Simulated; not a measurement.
Reaction (ligand exchange at a B–S bond): `FBSCF` + `N=C=O` → `O=C=NBF` + `FCS`

Computed with an electronic-structure code on PBE0-D4/def2-TZVP structures; ΔE is electronic, products minus reactants. CCSD(T)/CBS adds triple-zeta CCSD(T) − MP2 to the extrapolated MP2 energy (def2 sets, frozen cores). This one scheme is used for every species. Functionals use def2-TZVPP. B3LYP here is the variant with VWN-RPA as its local correlation; programs differ in this. HSE06 is defined as in plane-wave codes. One conformer a species, not always the lowest.

`FBSCF`:

Cartesian coordinates in Å:
```
F -1.194 0.752 -1.245
B -1.382 -0.408 -0.638
S -0.167 -1.085 0.491
C 1.097 0.207 0.506
F 0.837 1.148 1.465
H -2.375 -1.036 -0.851
H 2.047 -0.276 0.739
H 1.137 0.697 -0.467
```

`N=C=O`:

```xyz
4

N     0.461   -0.612   -0.013
C    -0.298    0.286    0.266
O    -1.029    1.095    0.665
H     0.867   -0.769   -0.918
```

`O=C=NBF`:

```xyz
6

O    -2.100   -0.067   -1.523
C    -1.098    0.075   -0.960
N    -0.032    0.281   -0.442
B     0.794   -0.034    0.664
F     1.981    0.534    0.736
H     0.456   -0.788    1.525
```

`FCS`:

Cartesian coordinates in Å:
```
F 0.263 0.484 1.426
C -0.139 0.440 0.112
S -0.483 -1.220 -0.460
H 0.637 0.905 -0.496
H -1.074 0.996 0.017
H 0.795 -1.604 -0.600
```

```
             level  ΔE (kJ/mol)  difference from CCSD(T)/CBS
       LDA (SPW92)        -33.5                          3.0
            PBE-D4        -31.1                          5.4
         revPBE-D4        -29.8                          6.7
         r2SCAN-D4        -34.9                          1.6
            B97M-V        -38.1                         -1.6
           PBE0-D4        -35.5                          1.0
          B3LYP-D4        -40.9                         -4.4
        r2SCANh-D4        -36.3                          0.2
        r2SCAN0-D4        -38.4                         -1.9
          HSE06-D4        -35.7                          0.8
          BHLYP-D4        -45.9                         -9.4
      CAM-B3LYP-D4        -43.7                         -7.2
           ωB97X-V        -37.6                         -1.1
            B2PLYP        -41.7                         -5.2
          PBE-QIDH        -38.5                         -2.0
               PBE        -33.1                          3.4
            revPBE        -33.9                          2.6
              BLYP        -41.8                         -5.3
            r2SCAN        -35.4                          1.1
              PBE0        -37.2                         -0.7
             B3LYP        -44.2                         -7.7
           r2SCANh        -36.8                         -0.3
           r2SCAN0        -38.9                         -2.4
             BHLYP        -48.8                        -12.3
           LC-ωPBE        -38.5                         -2.0
RPA@PBE/def2-TZVPP        -36.0                          0.5
       HF/def2-SVP        -62.6                        -26.1
      MP2/def2-SVP        -45.4                         -8.9
     CCSD/def2-SVP        -46.9                        -10.4
  CCSD(T)/def2-SVP        -44.1                         -7.6
     HF/def2-TZVPP        -57.1                        -20.6
    MP2/def2-TZVPP        -38.2                         -1.7
SCS-MP2/def2-TZVPP        -41.2                         -4.7
   CCSD/def2-TZVPP        -41.5                         -5.0
CCSD(T)/def2-TZVPP        -38.0                         -1.5
     HF/def2-QZVPP        -57.9                        -21.4
    MP2/def2-QZVPP        -37.7                         -1.2
SCS-MP2/def2-QZVPP        -40.7                         -4.2
      HF/CBS(def2)        -58.1                        -21.6
    CCSD/CBS(def2)        -40.1                         -3.6
       CCSD(T)/CBS        -36.5                            0
```

Question: What do rigid-rotor, harmonic-oscillator terms from PBE0-D4/def2-TZVP frequencies (298.15 K, 1 bar) make of the CCSD(T)/CBS value? (Estimate.)

Answer: the program gave: ΔZPE = -1.5 kJ/mol, ΔH = -38.5 kJ/mol, ΔS = 8 J/(mol·K), ΔG = -41.0 kJ/mol.

Largest T1 diagnostic among the species: 0.018.

From r2SCAN to r2SCAN0 (25 % exact exchange), in def2-TZVPP and without D4, ΔE moves by −3.5 kJ/mol. The D4 term adds +3.3 kJ/mol with B3LYP and +1.7 kJ/mol with PBE0; it sums over pairs of atoms, weighted by their polarisabilities, and B3LYP, whose exchange is more repulsive, gets the larger term.

CCSD(T)/CBS has its own doubt, a few kJ/mol and more with outer-core shells, so smaller differences from it don't rank the levels.

Wall-clock times of runs on species here (4 to 8 atoms): revPBE-D4/def2-TZVPP single point (4 runs), 1 to 2.6 s each; PBE-D4/def2-TZVPP single point (4 runs), 1.2 to 3.1 s each; LC-wPBE/def2-TZVPP single point (3 runs), 1.4 to 4.2 s each; r2SCAN-D4/def2-TZVPP single point (4 runs), 2.4 to 6.5 s each; MP2/def2-QZVPP single point (2 runs), 7 to 23 s each; PBE0-D4/def2-TZVP vibrational analysis (4 runs), 16 s to 2.3 min each. They ran on 2 threads of AMD EPYC 7R13 or Arm Neoverse V1 (where recorded). Some hosts were shared, so the times are rough. The program was a development build.
